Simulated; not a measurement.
The numbers below are computed, except where a source is named.
Species: Fl. Configuration: [Rn] 5f14 6d8 7s2 7p4 (a chosen configuration; the ground configuration is not known).

Level of theory: Dirac Kohn-Sham, PBE, spin-unpolarised, spherical densities, finite nucleus; open shells fill j = l - 1/2 first; Fermi nuclear charge, rms radius 6.1 fm (estimated from 0.836 A^(1/3) + 0.57 fm) (a radial shooting solver on a logarithmic mesh with Libxc functionals).

Energy parts (eV):
part                       energy
total                 -1353636.04
kinetic                1973341.82
electron-nucleus      -3785659.45
Hartree                 478522.13
exchange-correlation    -19840.54

Orbitals (lengths in bohr, moments of r in powers of bohr; <r^-3> diverges for s and p1/2; r(max) is where P^2 peaks):
| orbital | occ. | eigenvalue (eV) | r(max) | <1/r> | <r^-3> | <r^4> | small-component weight |
|---|---|---|---|---|---|---|---|
| 1s1/2 | 2 | -200926.9 | 0.005021 | 194.8 | - | 5.567e-08 | 2.15e-01 |
| 2s1/2 | 2 | -41191.57 | 0.03342 | 52.58 | - | 6.574e-06 | 5.35e-02 |
| 2p1/2 | 2 | -40240.32 | 0.02144 | 53.62 | - | 3.359e-06 | 5.44e-02 |
| 2p3/2 | 4 | -28227.15 | 0.03385 | 29.37 | 79450 | 0.00001081 | 4.04e-02 |
| 3s1/2 | 2 | -11087.85 | 0.09661 | 18.30 | - | 0.0002384 | 1.88e-02 |
| 3p1/2 | 2 | -10599.68 | 0.08752 | 18.45 | - | 0.0001901 | 1.90e-02 |
| 3p3/2 | 4 | -7686.557 | 0.1115 | 12.00 | 21790 | 0.0004403 | 1.48e-02 |
| 3d3/2 | 4 | -6900.047 | 0.08411 | 11.90 | 3954 | 0.0002636 | 1.47e-02 |
| 3d5/2 | 6 | -6414.202 | 0.08990 | 10.98 | 2586 | 0.0003246 | 1.39e-02 |
| 4s1/2 | 2 | -3200.478 | 0.2142 | 7.752 | - | 0.004468 | 7.37e-03 |
| 4p1/2 | 2 | -2956.291 | 0.2081 | 7.708 | - | 0.004261 | 7.32e-03 |
| 4p3/2 | 4 | -2121.605 | 0.2518 | 5.523 | 6446 | 0.008739 | 5.71e-03 |
| 4d3/2 | 4 | -1737.539 | 0.2377 | 5.355 | 1148 | 0.008215 | 5.48e-03 |
| 4d5/2 | 6 | -1605.488 | 0.2488 | 5.027 | 722.6 | 0.009728 | 5.15e-03 |
| 4f5/2 | 6 | -1102.172 | 0.2028 | 4.816 | 197.8 | 0.007840 | 4.80e-03 |
| 4f7/2 | 8 | -1063.096 | 0.2075 | 4.694 | 178.4 | 0.008478 | 4.66e-03 |
| 5s1/2 | 2 | -850.4660 | 0.4259 | 3.580 | - | 0.06395 | 2.82e-03 |
| 5p1/2 | 2 | -739.5120 | 0.4287 | 3.489 | - | 0.06902 | 2.72e-03 |
| 5p3/2 | 4 | -497.6396 | 0.5100 | 2.643 | 1862 | 0.1398 | 2.06e-03 |
| 5d3/2 | 4 | -334.9325 | 0.5255 | 2.442 | 301.5 | 0.1817 | 1.82e-03 |
| 5d5/2 | 6 | -301.1248 | 0.5479 | 2.306 | 185.7 | 0.2167 | 1.69e-03 |
| 6s1/2 | 2 | -167.5507 | 0.8377 | 1.608 | - | 1.056 | 8.67e-04 |
| 6p1/2 | 2 | -126.3100 | 0.8750 | 1.502 | - | 1.366 | 7.73e-04 |
| 5f5/2 | 6 | -108.1251 | 0.5839 | 1.950 | 38.62 | 0.4307 | 1.26e-03 |
| 5f7/2 | 8 | -100.7441 | 0.5960 | 1.899 | 34.23 | 0.4740 | 1.21e-03 |
| 6p3/2 | 4 | -73.1731 | 1.064 | 1.142 | 384.6 | 3.216 | 5.19e-04 |
| 6d3/2 | 4 | -24.7995 | 1.242 | 0.9021 | 43.11 | 8.927 | 3.31e-04 |
| 6d5/2 | 4 | -20.1364 | 1.313 | 0.8397 | 25.01 | 11.87 | 2.91e-04 |
| 7s1/2 | 2 | -18.4336 | 1.848 | 0.6244 | - | 35.67 | 1.61e-04 |
| 7p1/2 | 2 | -8.9539 | 2.112 | 0.5162 | - | 81.74 | 1.09e-04 |
| 7p3/2 | 2 | -3.6170 | 2.842 | 0.3577 | 31.43 | 355.6 | 5.14e-05 |

The highest occupied level is 7p3/2 at -3.617 eV. Summed over all electrons, <r^2> = 98.60 bohr^2, which gives a Langevin (diamagnetic) susceptibility term of -78.1 x 10^-6 cm^3/mol. The density falls to 0.001 e/bohr^3 at r = 4.93 bohr.

Time and hardware: the calculation behind this took 0.34 s of wall time on one thread (processor not recorded).
